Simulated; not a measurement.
Reactions of CH6OSSi2, SMILES `[SiH3]OC1[SiH2]S1`.

Program: an electronic-structure code. Geometries: PBE0-D4/def2-TZVP. ΔE: electronic, gas phase. CBS: MP2 limit from def2 TZ/QZ plus the TZ coupled-cluster correction, frozen cores. For Ge, Se outer-core shells are correlated without core-valence functions, which leaves a few kJ/mol of doubt a bond. Scalar relativity is left out up to krypton. One conformer a species, not always the lowest.

Problem. Order these by ΔE at CCSD(T)/CBS, lowest first. (Estimate.)
A. `[SiH3]OC1[SiH2]S1` + `CCO` → `CCO[SiH3]` + `OC1[SiH2]S1`
B. `[SiH3]OC1[SiH2]S1` + `[OH][GeH]([OH])[GeH3]` → `[OH][Ge]([OH])([SiH3])[GeH3]` + `OC1[SiH2]S1`
C. `[SiH3]OC1[SiH2]S1` + `N=C(N)[SeH]` → `N=C(N)[Se][SiH3]` + `OC1[SiH2]S1`
D. `[SiH3]OC1[SiH2]S1` + `N=C(F)F` → `FC(F)=N[SiH3]` + `OC1[SiH2]S1`

Solution. A (-0.08 eV), C (+0.17 eV), D (+0.32 eV), B (+0.66 eV).

Largest T1 diagnostic: 0.014, for `[SiH3]OC1[SiH2]S1`.

Wall times of runs on species here: PBE0-D4/def2-TZVP vibrational analysis (6 runs), 53 s to 2.5 min each. They ran on 2 to 4 threads of Arm Neoverse N1 or Arm Neoverse V1 (where recorded). Some shared hosts; development build.
